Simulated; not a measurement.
Values are calculated unless marked as measured or tabulated.
Problem. Successive ionisation energies (eV) of one element, from differences of total energies of ions in their ground configurations, starting at charge 22: 659.14, 691.48, 785.65, 836.77, 888.99, 942.27, 996.60, 1052.0, 1108.3, 1179.8, 1239.1, 1299.4, 1360.7, 1422.9, 1486.0, 1550.1, 1879.2, 1940.1, 2001.4, 2063.1, 2125.1, 2203.8. Level of theory: scalar-relativistic Kohn-Sham, BLYP, spin-polarised, spherical densities, finite nucleus; open shells are filled with parallel spins first (spin-orbit coupling, left out, can overturn this in heavy ions); Fermi nuclear charge, rms radius 5.5628 fm (a radial shooting solver on a logarithmic mesh with Libxc functionals). Which element is it?

Solution. Polonium (Z = 84). The first species listed is Po22+ in [Kr] 4d10 4f14 5s2, the last Po43+ in [Kr] 4d5.

Timing: 23 timed runs behind this needed 0.19 to 0.25 s of wall time each (median 0.21 s), on one thread (processor not recorded).
